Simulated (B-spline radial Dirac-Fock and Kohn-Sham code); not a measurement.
Sg⁸²⁺: scattering cross sections and density moments

System: the Sg⁸²⁺ ion in the configuration [Ar] 3d6 (predicted ground configuration).

The run's input, task.json:

```json
{"items": [{
  "Z": 106,
  "q": 82,
  "cfg": [[1, 0, 2], [2, 0, 2], [2, 1, 6], [3, 0, 2], [3, 1, 6], [3, 2, 6]],
  "A": 269,
  "rrms": 5.9666,
  "do": ["scatter"],
  "s": [0.0, 0.03, 0.04, 0.05, 0.07, 0.09, 0.12, 0.15, 0.2, 0.26, 0.33, 0.43, 0.57, 0.74, 0.96, 1.25, 1.63, 2.12, 2.76, 3.59, 4.67, 6.09, 7.92],
  "pz": [0, 0.1, 0.2, 0.3, 0.4, 0.5, 0.6, 0.8, 1.0, 1.2, 1.4, 1.6, 1.8, 2.0, 2.5, 3.0, 4.0, 5.0, 7.0, 10.0, 15.0, 20.0, 30.0, 40.0, 60.0, 100.0],
  "hv_scatter": [1000, 2000, 5000, 17479.3, 20000, 50000, 200000, 500000]
}]}
```

Launch: `python xray_run.py task.json out`

These are calculated numbers from a radial B-spline solver; the model is Dirac-Fock densities.

| Property | Result |
| --- | --- |
| Sum of ⟨r⟩ | 1.967 bohr |
| Sum of ⟨r²⟩ | 0.2319 bohr² |
| Sum of ⟨1/r⟩ | 779.10 per bohr |
| Langevin diamagnetic susceptibility | -0.184 × 10⁻⁶ cm³/mol |
| Lamb shielding (α²/3)Σ⟨1/r⟩ | 13830 ppm |

Coherent scattering is the Thomson cross section weighted by f₀², without anomalous dispersion; incoherent scattering is Klein-Nishina weighted by S. The Lamb formula is the non-relativistic shielding expression. Electron correlation is left out. A dash stands where the photon energy is too low for the impulse approximation behind that column.

```
hν (keV)  coherent (b)  incoherent (b)  incoherent per electron (b)
       1         383.0               –                            –
       2         382.5               –                            –
       5         378.8               –                            –
 17.4793         334.9               –                            –
      20         322.0               –                            –
      50         171.4               –                            –
     200         25.52           7.040                        0.293
     500         5.414           6.155                        0.256
```

Incoherent scattering overtakes coherent scattering between 200 and 500 keV.
